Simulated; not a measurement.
Molecule: AlH, charge 0, multiplicity 1. 
Structure (B3LYP-D3(BJ)/def2-TZVP minimum search):
SMILES: [AlH]
```xyz
2

Al     0.0000     0.0000    -0.1187
H      0.0000     0.0000     1.5432
```

Wanted: vertical electron affinity (to the doublet state of charge -1; a negative value means that the extra electron is unbound and the number depends on the basis; each state is the SCF solution reached for its spin; for the doublet the Hartree-Fock reference is unstable and T1 is 0.030; for the singlet the Hartree-Fock reference is unstable and T1 is 0.014), in eV. Conventions: valence correlation only, UHF/UKS for unpaired electrons, spin-orbit terms neglected. Non-relativistic. Only the aug- sets hold the full diffuse shells that anions need, so the other rows hang on the basis. 

```json
[
 {"level": "RI-HF/aug-cc-pV(T+d)Z", "program": "unnamed code", "vertical electron affinity (eV)": "-0.15"},
 {"level": "RI-HF/def2-TZVPPD", "program": "unnamed code", "vertical electron affinity (eV)": "-0.36"},
 {"level": "RI-HF/aug-cc-pV(Q+d)Z", "program": "unnamed code", "vertical electron affinity (eV)": "-0.14"},
 {"level": "SVWN5/def2-TZVPD", "program": "unnamed code", "vertical electron affinity (eV)": "0.10"},
 {"level": "r2SCAN/def2-TZVPD", "program": "unnamed code", "vertical electron affinity (eV)": "0.21"},
 {"level": "B3LYP/def2-TZVPD", "program": "unnamed code", "vertical electron affinity (eV)": "0.00"},
 {"level": "PBE0/def2-TZVPD", "program": "unnamed code", "vertical electron affinity (eV)": "0.11"},
 {"level": "BHLYP/def2-TZVPD", "program": "unnamed code", "vertical electron affinity (eV)": "-0.13"},
 {"level": "CAM-B3LYP/def2-TZVPD", "program": "unnamed code", "vertical electron affinity (eV)": "-0.02"},
 {"level": "wB97M-V/def2-TZVPD", "program": "unnamed code", "vertical electron affinity (eV)": "-0.25"},
 {"level": "B2PLYP/def2-TZVPD", "program": "unnamed code", "vertical electron affinity (eV)": "-0.12"},
 {"level": "RI-MP2/aug-cc-pV(Q+d)Z", "program": "unnamed code", "vertical electron affinity (eV)": "0.02"},
 {"level": "RI-MP2/def2-TZVPPD", "program": "unnamed code", "vertical electron affinity (eV)": "-0.25"},
 {"level": "CCSD/aug-cc-pV(D+d)Z", "program": "unnamed code", "vertical electron affinity (eV)": "0.06"},
 {"level": "CCSD/aug-cc-pV(T+d)Z", "program": "unnamed code", "vertical electron affinity (eV)": "0.12"},
 {"level": "CCSD/aug-cc-pV(Q+d)Z", "program": "unnamed code", "vertical electron affinity (eV)": "0.13"},
 {"level": "CCSD/def2-QZVPPD", "program": "unnamed code", "vertical electron affinity (eV)": "0.05"},
 {"level": "CCSD(T)/aug-cc-pV(D+d)Z", "program": "unnamed code", "vertical electron affinity (eV)": "0.10"},
 {"level": "CCSD(T)/aug-cc-pV(T+d)Z", "program": "unnamed code", "vertical electron affinity (eV)": "0.17"},
 {"level": "CCSD(T)/aug-cc-pV(Q+d)Z", "program": "unnamed code", "vertical electron affinity (eV)": "0.18"}
]
```
